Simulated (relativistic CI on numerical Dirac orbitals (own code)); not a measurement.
Electric-dipole lines of Fm³⁰⁺

These numbers are calculated, not measured: Dirac-Coulomb-Breit CI, separate exchange-only KLI orbitals for each configuration, model QED, unscaled Slater integrals (own radial code, finite nucleus).

CI space (outside the closed core [Kr] 4d10 4f14): 5s²5p⁶5d², 5s²5p⁶5d5f, 5s²5p⁵5d³, 5s²5p⁶5d6s, 5s²5p⁶5d5g, 5s5p⁶5d³, 5s²5p⁵5d²5f, 5s²5p⁶5d6p, 5s²5p⁶5f6s, 5s²5p⁵5d²5g, 5s5p⁶5d²5f, 5s²5p⁶5f², 5s²5p⁵5f³, 5s²5p⁶6s², 5s²5p⁵5f6s². Double excitations out of closed p, d and f shells are left out; levels of such configurations are missing from the list, as are those of other unlisted configurations, and high levels can miss mixing partners. These lack a partner that the ground configuration has and come out too high: 5s²5p⁵5d²5g, 5s5p⁶5d²5f.

| λ vac (Å) | Lower | Upper | A (s⁻¹) | log gf | S velocity/length |
| --- | --- | --- | --- | --- | --- |
| 47.255 | 5s²5p⁶5d² ³F2 [1] | 5s²5p⁵5d³ ³D°1 [109] | 2.91e+12 | 0.47 | 0.83 |
| 47.275 | 5s²5p⁶5d² ³F3 [3] | 5s²5p⁵5d³ ¹G°4 [125] | 1.20e+12 | 0.56 | 0.82 |
| 47.520 | 5s²5p⁶5d² ³P1 [5] | 5s²5p⁵5d³ ³D°2 [130] | 1.76e+12 | 0.47 | 0.82 |
| 47.701 | 5s²5p⁶5d² ³P2 [4] | 5s²5p⁵5d³ ¹F°3 [126] | 1.51e+12 | 0.56 | 0.78 |
| 47.891 | 5s²5p⁶5d² ¹G4 [6] | 5s²5p⁵5d³ ¹F°3 [126] | 1.68e+12 | 0.61 | 0.89 |
| 47.956 | 5s²5p⁶5d² ¹G4 [6] | 5s²5p⁵5d³ ¹G°4 [125] | 4.38e+12 | 1.13 | 0.79 |
| 48.006 | 5s²5p⁶5d² ³F3 [3] | 5s²5p⁵5d³ ³D°3 [119] | 1.49e+12 | 0.56 | 0.84 |
| 48.148 | 5s²5p⁶5d² ¹G4 [6] | 5s²5p⁵5d³ ³D°3 [122] | 1.54e+12 | 0.57 | 0.90 |
| 48.257 | 5s²5p⁶5d² ¹D2 [8] | 5s²5p⁵5d³ ³D°3 [143] | 2.80e+12 | 0.84 | 0.83 |
| 48.310 | 5s²5p⁶5d² ³F3 [3] | 5s²5p⁵5d³ ³D°2 [118] | 2.85e+12 | 0.70 | 0.88 |
| 48.320 | 5s²5p⁶5d² ¹D2 [8] | 5s²5p⁵5d³ ³P°2 [142] | 3.33e+12 | 0.76 | 0.85 |
| 48.372 | 5s²5p⁶5d² ³F4 [7] | 5s²5p⁵5d³ ³D°3 [137] | 2.71e+12 | 0.82 | 0.87 |
| 48.373 | 5s²5p⁶5d² ³F4 [7] | 5s²5p⁵5d³ ³G°5 [136] | 3.80e+12 | 1.17 | 0.81 |
| 48.512 | 5s²5p⁶5d² ³P2 [4] | 5s²5p⁵5d³ ³D°3 [119] | 1.12e+12 | 0.44 | 0.83 |
| 48.554 | 5s²5p⁶5d² ³F4 [7] | 5s²5p⁵5d³ ³F°4 [135] | 3.58e+12 | 1.06 | 0.80 |
| 48.626 | 5s²5p⁶5d² ¹D2 [8] | 5s²5p⁵5d³ ³D°1 [139] | 3.77e+12 | 0.60 | 0.81 |
| 49.306 | 5s²5p⁶5d² ³F2 [1] | 5s²5p⁶5d6p ³F°2 [107] | 3.69e+12 | 0.83 | 0.84 |
| 50.388 | 5s²5p⁶5d² ³F3 [3] | 5s²5p⁵5d³ ³H°4 [114] | 1.08e+12 | 0.57 | 0.80 |
| 50.826 | 5s²5p⁶5d² ³F3 [3] | 5s²5p⁵5d³ ⁵G°3 [110] | 8.58e+11 | 0.37 | 0.80 |
| 50.982 | 5s²5p⁶5d² ¹G4 [6] | 5s²5p⁵5d³ ³I°5 [115] | 1.33e+12 | 0.76 | 0.81 |
| 62.976 | 5s²5p⁶5d² ³F2 [1] | 5s²5p⁶5d5f ³G°3 [84] | 3.21e+12 | 1.13 | 0.87 |
| 63.655 | 5s²5p⁶5d² ¹G4 [6] | 5s²5p⁶5d5f ¹H°5 [102] | 6.57e+11 | 0.64 | 0.93 |
| 64.497 | 5s²5p⁶5d² ³F2 [1] | 5s²5p⁶5d5f ³F°3 [80] | 4.96e+11 | 0.34 | 0.79 |
| 64.550 | 5s²5p⁶5d² ³F3 [3] | 5s²5p⁶5d5f ³D°3 [94] | 8.66e+11 | 0.58 | 0.84 |
| 64.824 | 5s²5p⁶5d² ³P0 [2] | 5s²5p⁶5d5f ³D°1 [85] | 2.02e+12 | 0.58 | 0.89 |
| 64.875 | 5s²5p⁶5d² ³F3 [3] | 5s²5p⁶5d5f ³G°4 [91] | 1.61e+12 | 0.96 | 0.87 |
| 65.466 | 5s²5p⁶5d² ¹G4 [6] | 5s²5p⁶5d5f ³G°5 [96] | 1.91e+12 | 1.13 | 0.90 |
| 65.469 | 5s²5p⁶5d² ³P2 [4] | 5s²5p⁶5d5f ³D°3 [94] | 1.15e+12 | 0.72 | 0.89 |
| 65.509 | 5s²5p⁶5d² ³P2 [4] | 5s²5p⁶5d5f ³D°2 [92] | 1.29e+12 | 0.62 | 0.86 |
| 65.894 | 5s²5p⁵5d³ ³F°3 [13] | 5s²5p⁵5d²5f ³G4 [193] | 2.01e+12 | 1.07 | 0.90 |
| 66.148 | 5s²5p⁵5d³ ³D°2 [10] | 5s²5p⁵5d²5f ³F3 [180] | 1.31e+12 | 0.78 | 0.92 |
| 66.165 | 5s²5p⁶5d² ¹G4 [6] | 5s²5p⁶5d5f ³G°4 [91] | 6.12e+11 | 0.56 | 0.77 |
| 66.547 | 5s²5p⁶5d² ³F2 [1] | 5s²5p⁶5d5f ³F°2 [74] | 5.44e+11 | 0.26 | 0.89 |
| 68.055 | 5s²5p⁶5d² ³F2 [1] | 5s²5p⁵5d³ ³D°2 [67] | 7.74e+11 | 0.43 | 0.87 |
| 69.810 | 5s²5p⁶5d² ³F4 [7] | 5s²5p⁶5d5f ¹H°5 [102] | 1.24e+12 | 1.00 | 0.95 |
| 70.993 | 5s²5p⁶5d² ¹D2 [8] | 5s²5p⁶5d5f ¹F°3 [101] | 1.53e+12 | 0.91 | 0.88 |
| 71.312 | 5s²5p⁶5d² ³P1 [5] | 5s²5p⁶5d5f ³P°2 [83] | 7.11e+11 | 0.43 | 0.92 |
| 71.432 | 5s²5p⁶5d² ³F3 [3] | 5s²5p⁶5d5f ³F°3 [80] | 6.13e+11 | 0.52 | 0.82 |
| 71.506 | 5s²5p⁶5d² ¹D2 [8] | 5s²5p⁶5d5f ³P°2 [100] | 1.22e+12 | 0.67 | 0.90 |
| 71.947 | 5s²5p⁶5d² ³F4 [7] | 5s²5p⁶5d5f ³F°4 [97] | 1.22e+12 | 0.93 | 0.82 |
| 72.467 | 5s²5p⁶5d² ³F3 [3] | 5s²5p⁶5d5f ¹G°4 [77] | 4.34e+11 | 0.49 | 0.93 |
| 74.081 | 5s²5p⁶5d² ¹G4 [6] | 5s²5p⁶5d5f ¹G°4 [77] | 6.25e+11 | 0.67 | 0.79 |
| 74.355 | 5s²5p⁶5d² ³F4 [7] | 5s²5p⁵5d³ ³D°3 [89] | 1.07e+12 | 0.79 | 0.84 |
| 74.677 | 5s²5p⁶5d² ¹G4 [6] | 5s²5p⁵5d³ ¹F°3 [76] | 6.27e+11 | 0.56 | 0.86 |
| 77.832 | 5s²5p⁶5d² ³F2 [1] | 5s²5p⁵5d³ ³F°2 [33] | 4.45e+11 | 0.31 | 0.64 |

Terms are leading LS components. Brackets give the number of a level in order of energy, since labels repeat. The list gives strong lines, with weight on those to low levels, among the lowest 200 of 1637 levels, so that lines to higher ones, which can be the strongest, are missing. Levels whose partners in the same complex of configurations lie outside the list can be far off, and so can their lines. Rates are taken at the computed energies, electric ones in the length gauge. A velocity-to-length ratio far from 1 marks an uncertain rate.

At this charge energies of transitions that change n are usually good to better than 1 %, and those within a shell (Δn = 0) to a few per cent. Terms inside the open d or f shell come out 10 to 20 % too wide with unscaled integrals.

LS names give the leading component of a level, which can be under half, so a name can repeat, a term be missing and a line seem to break the LS rules.

Time and hardware: the run behind this took 2.8 s of wall time on one thread of Arm Neoverse N1. The host was shared with other jobs.
